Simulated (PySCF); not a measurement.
One molecule, a ladder of functionals, a line

Molecule: SMILES [SiH2](C=C)CCl, C3H7ClSi.

Atom-mapped SMILES (the numbers label the heavy atoms): `[CH2:1]=[CH:2][SiH2:3][CH2:4][Cl:5]`; H(Xn) means a hydrogen on atom n. Ha(C1) is cis to Si3; Hb(C1) is trans to Si3.

GIAO shieldings (ppm, equivalent atoms averaged) in PySCF 2.14.0 with density-fitted response routines on the PBE0-D3(BJ)/def2-SVP geometry, basis pcSseg-2, gas phase, non-relativistic:

| functional | exact exchange (%) | σ(C1) | σ(C4) | σ(Si3) | σ(Cl5) |
| --- | --- | --- | --- | --- | --- |
| BLYP | 0 | 29.8 | 139.5 | 351.1 | 864.5 |
| BP86 | 0 | 32.6 | 145.0 | 362.1 | 878.1 |
| PBE | 0 | 32.2 | 145.3 | 363.0 | 878.0 |
| B3LYP | 20 | 31.6 | 145.3 | 363.7 | 892.6 |
| PBE0 | 25 | 34.7 | 151.9 | 378.3 | 911.2 |
| BHandHLYP | 50 | 35.1 | 152.3 | 382.2 | 927.9 |
| HF | 100 | 43.5 | 162.7 | 416.4 | 977.4 |

**Question.** Fit each shielding as a line in the percentage of exact exchange.

**Answer.** σ(C1) = 31.0 + 0.12 x (rms 1.3 ppm); σ(C4) = 143.5 + 0.19 x (rms 2.4 ppm); σ(Si3) = 358.0 + 0.57 x (rms 5.1 ppm); σ(Cl5) = 875.2 + 1.04 x (rms 5.9 ppm). The functionals also differ in their semilocal parts, which the line can't hold; Hartree–Fock has no correlation at all.

**Question.** What does the line predict for mPW1PW91 (25 %), and what does the run give?

**Answer.** σ(C1): 34.0 predicted, 34.1 computed; σ(C4): 148.2 predicted, 151.1 computed; σ(Si3): 372.2 predicted, 377.1 computed; σ(Cl5): 901.2 predicted, 909.7 computed ppm.

Timing: 8 timed runs behind this (inputs of 12 atoms) took 17 to 38 s of wall time each (median 36 s), on one thread of Arm Neoverse V2. Of these: HF/pcSseg-2 NMR shielding, 17 s; B3LYP/pcSseg-2 NMR shielding, 28 s; PBE0/pcSseg-2 NMR shielding, 36 s; mPW1PW91/pcSseg-2 NMR shielding, 36 s; BP86/pcSseg-2 NMR shielding, 38 s; BLYP/pcSseg-2 NMR shielding, 38 s. This isn't a like-for-like benchmark. The hosts were shared with other jobs.
